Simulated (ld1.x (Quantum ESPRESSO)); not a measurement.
**Np: RRKJ pseudisation with LDA (PZ), scalar-relativistic reference atom.**

ld1.x (Quantum ESPRESSO) 7.5 input, shortened:

```
&input
   title='Np', zed=93., rel=1, dft='PZ', iswitch=3,
   config='[Rn] 5f4 6d1 7s2 7p0'
 /
 &inputp
   pseudotype=2, tm=.false., lloc=0,
   nlcc=.false.
 /
4
7P  2  1   0.00   0.00  4.00  4.00  0.0
6D  3  2   1.00   0.00  4.20  4.20  0.0
5F  4  3   4.00   0.00  1.30  1.30  0.0
7S  1  0   2.00   0.00  2.24  2.24  0.0
 &test
   configts(1)='5f4 6d1 7s2 7p0'
 /
```

All-electron outer shells of the reference configuration (LDA (PZ), scalar-relativistic, ld1.x):

```csv
shell,level (eV),outermost node (bohr),outermost maximum (bohr)
6s,-50.18,0.76,1.31
6p,-24.13,0.87,1.58
7s,-4.48,1.71,3.38
5f,-4.41,0.43,1.02
6d,-2.42,1.05,2.38
7p,-1.21,2.17,4.92
```

**Question.** Does the generator finish with these settings?

**Answer.** Yes, a potential is produced and its reference levels are reproduced.

**Question.** Estimate the cutoffs (Ry, on a coarse ladder) from which the occupation-weighted sum of valence levels, in a spherical-Bessel basis at the reference potential, stays within 10 and 1 mRy of its value at 400 Ry.

**Answer.** 100 Ry and 120 Ry.

**Question.** Does the potential have ghost states?

**Answer.** No extra level below or beside the all-electron valence levels (p, d, f, s tested).

**Question.** Which valence shell sets the plane-wave cutoff?

**Answer.** 5f: its level needs 110 Ry to come within 1 mRy, against 45 Ry for 7s.

Its largest configuration-test error is -1074 meV (5f3 6d0 7s0 7p0), which is poor. 2 of 9 tests not solved or not reliable. Not counted: 5f4 6d1 7s2 7p0 (spin-polarised) (solver errors, printed error -6.9 eV); 5f4 6d1 7s1 7p0 (spin-polarised) (solver errors, printed error -267 eV).

Timing: the calculation behind this needed 3.5 s of wall time on one thread (processor not recorded).
